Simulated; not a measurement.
Results of a calculation; reference values are marked as such.
Ionisation ladder of curium, from Cm66+ to Cm87+. Each ion is in the ground configuration listed by NIST, and IE = E(next ion) - E(this ion). Code: a radial shooting solver on a logarithmic mesh with Libxc functionals. Model: scalar-relativistic Kohn-Sham, PBE, spin-unpolarised, spherical densities, point nucleus.

species	configuration	E (hartree)	IE, Delta-SCF (eV)	-e(HOMO) (eV)	HOMO	<r> HOMO (bohr)	IE, NIST (eV)	kind	error (eV)
Cm66+	[Ar] 3d10 4s2	-27316.5869	5146.5	5106.6	4s	0.267	5110	theory	+36.5
Cm67+	[Ar] 3d10 4s1	-27127.4570	5232.8	5192.4	4s	0.267	5200	theory	+32.8
Cm68+	[Ar] 3d10	-26935.1568	8371.0	8285.6	3d	0.127	8270	theory	+101.0
Cm69+	[Ar] 3d9	-26627.5268	8554.3	8468.1	3d	0.126	8440	theory	+114.3
Cm70+	[Ar] 3d8	-26313.1636	8738.9	8652.1	3d	0.125	8620	theory	+118.9
Cm71+	[Ar] 3d7	-25992.0131	8925.1	8837.5	3d	0.125	8820	theory	+105.1
Cm72+	[Ar] 3d6	-25664.0224	9112.6	9024.3	3d	0.124	9000	theory	+112.6
Cm73+	[Ar] 3d5	-25329.1393	9301.6	9212.6	3d	0.123	9180	theory	+121.6
Cm74+	[Ar] 3d4	-24987.3125	9491.9	9402.2	3d	0.122	9630	theory	-138.1
Cm75+	[Ar] 3d3	-24638.4923	9683.5	9593.1	3d	0.122	9820	theory	-136.5
Cm76+	[Ar] 3d2	-24282.6302	9876.4	9785.4	3d	0.121	10020	theory	-143.6
Cm77+	[Ar] 3d1	-23919.6795	10070.5	9978.8	3d	0.121	10220	theory	-149.5
Cm78+	[Ar]	-23549.5957	11093.1	11014.4	3p	0.134	10760	theory	+333.1
Cm79+	[Ne] 3s2 3p5	-23141.9311	11268.2	11188.8	3p	0.133	10920	theory	+348.2
Cm80+	[Ne] 3s2 3p4	-22727.8319	11443.7	11363.7	3p	0.133	11100	theory	+343.7
Cm81+	[Ne] 3s2 3p3	-22307.2854	11619.3	11538.8	3p	0.132	11270	theory	+349.3
Cm82+	[Ne] 3s2 3p2	-21880.2858	11794.7	11714.0	3p	0.132	12740	theory	-945.3
Cm83+	[Ne] 3s2 3p1	-21446.8374	11969.7	11888.8	3p	0.132	12950	theory	-980.3
Cm84+	[Ne] 3s2	-21006.9586	13430.7	13348.5	3s	0.129	13350	theory	+80.7
Cm85+	[Ne] 3s1	-20513.3887	13607.2	13523.7	3s	0.129	13550	theory	+57.2
Cm86+	[Ne]	-20013.3326	28987	28767	2p	0.0498	27740	theory	+1247.3
Cm87+	[He] 2s2 2p5	-18948.0675	29464	29242	2p	0.0495	28180	theory	+1284.4

Reference values: NIST Atomic Spectra Database (exp. = measured, semi-emp. = semi-empirical, theory = theoretical value adopted there). The ionisation energy per charge of the ion left behind rises most, in proportion, at Cm86+ ([Ne]), from 158.22 to 333.19 eV. Spin polarisation and multiplet splitting are left out, so open shells lie too high by an amount that depends on their filling. Spin-orbit splitting is averaged out at the scalar-relativistic level.

Beside tabulated values, note that spin-unpolarised runs miss the spin-polarisation part of the exchange energy of open shells, and scalar-relativistic runs lack spin-orbit coupling.

Timing: 23 timed runs behind this took 0.06 to 0.12 s of wall time each (median 0.09 s), on one thread (processor not recorded).
